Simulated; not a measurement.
`F[C]1=C[O][GeH2]1` → 2 C• + F• + Ge• + 3 H• + O•  (atomization)

Computed with an electronic-structure code on PBE0-D4/def2-TZVP structures; ΔE is electronic, products minus reactants. CBS: MP2 limit from def2 TZ/QZ plus the TZ coupled-cluster correction, frozen cores. This one scheme is used for every species, atoms too. DFT in def2-TZVPP. B3LYP here is the variant with VWN-RPA as its local correlation; programs differ in this. No spin–orbit coupling; open shells (•) take unrestricted orbitals. Spin–orbit coupling would lower the free atoms: a little for C, F, O; clearly for Ge. Bonds to Ge are less sure, by a few kJ/mol each and by 10 to 20 or more in all where they break to atoms, as the def2 sets lack core-valence functions. Scalar relativity is left out up to krypton.

CCSD(T)/CBS gives +30.99 eV.

Q: Another level gave +20.59 eV. Which?
A. HF/def2-TZVPP
B. B3LYP/def2-TZVPP
C. B3LYP-D4/def2-TZVPP
D. PBE/def2-TZVPP

A: A. HF/def2-TZVPP 20.59, B3LYP 30.47, B3LYP-D4 30.73, PBE 32.05 eV.

Largest T1 diagnostic among the species: 0.014.

From PBE to PBE0 (25 % exact exchange), in def2-TZVPP and without D4, ΔE moves by −1.08 eV: exact exchange takes away binding that semilocal exchange gives to molecules. In def2-TZVPP, CCSD(T) changes the Hartree–Fock value by +9.56 eV (the triples alone add +0.75 eV) and MP2 changes it by +10.55 eV; breaking electron pairs costs correlation energy, which Hartree–Fock lacks.

For atomizations the MP2-based limit and the directly extrapolated one differ by several kJ/mol either way, and by 10 to 25 for some Ge, Se and Sn compounds, so smaller differences from it don't rank the levels.

Wall times of runs on species here (8 atoms): PBE0-D4/def2-TZVPP single point, 2.6 s; B3LYP-D4/def2-TZVPP single point, 3.9 s; PBE0-D4/def2-TZVP relaxation, 27 s; CCSD(T)/def2-TZVPP single point, 2.2 min. They ran on 4 threads of Arm Neoverse V1. The hosts were shared, so the times are rough. The program was a development build.
